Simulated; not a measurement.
Start from `CCOCN` and change one atom or group to get `NC[O][InH2]`.

PBE0-D4/def2-TZVP geometries, multiplicity 1. Each molecule was computed in one conformer, which needn't be the lowest.

Elements past krypton have def2 core potentials.

```csv
property,`CCOCN`
size of the dipole moment (PBE/def2-TZVPP) / D,0.73
HOMO energy (ωB97M-V/def2-TZVPP) / eV,-9.81
HOMO–LUMO gap (PBE0/def2-TZVPP) / eV,8.63
HOMO–LUMO gap (B3LYP/def2-TZVPP) / eV,8.05
size of the dipole moment (B3LYP/def2-TZVPP) / D,0.83
HOMO energy (PBE/def2-TZVPP) / eV,-5.78
```

(1) Give the same properties after the change, and the shifts. (An estimate is asked.)

Answers

(1) The calculation gave: 
```csv
property,`NC[O][InH2]`,shift
size of the dipole moment (PBE/def2-TZVPP) / D,1.64,0.91
HOMO energy (ωB97M-V/def2-TZVPP) / eV,-9.33,0.48
HOMO–LUMO gap (PBE0/def2-TZVPP) / eV,5.35,-3.28
HOMO–LUMO gap (B3LYP/def2-TZVPP) / eV,4.85,-3.20
size of the dipole moment (B3LYP/def2-TZVPP) / D,1.94,1.11
HOMO energy (PBE/def2-TZVPP) / eV,-5.55,0.23
```

With PBE0 the HOMO rises by 0.42 eV and the LUMO falls by 2.84 eV, so the gap narrows by about 3.26 eV. PBE moves the HOMO by 0.23 eV and ωB97M-V by 0.48 eV. Dipoles are sizes alone; their direction can turn.

B3LYP here is the variant with VWN-RPA as its local correlation; programs differ in this.

Positive LUMOs are unbound, so they and the gaps depend on the basis.

Wall times of runs on species here (10 to 14 atoms): PBE0-D4/def2-TZVPP single point (2 runs), 2.6 to 3.2 s each; wB97M-V/def2-TZVPP single point (2 runs), 11 to 12 s each; PBE0-D4/def2-TZVP relaxation (2 runs), 19 to 84 s each. They ran on 4 threads of Arm Neoverse V1. The hosts were shared, so the times are rough. The program was a development build.
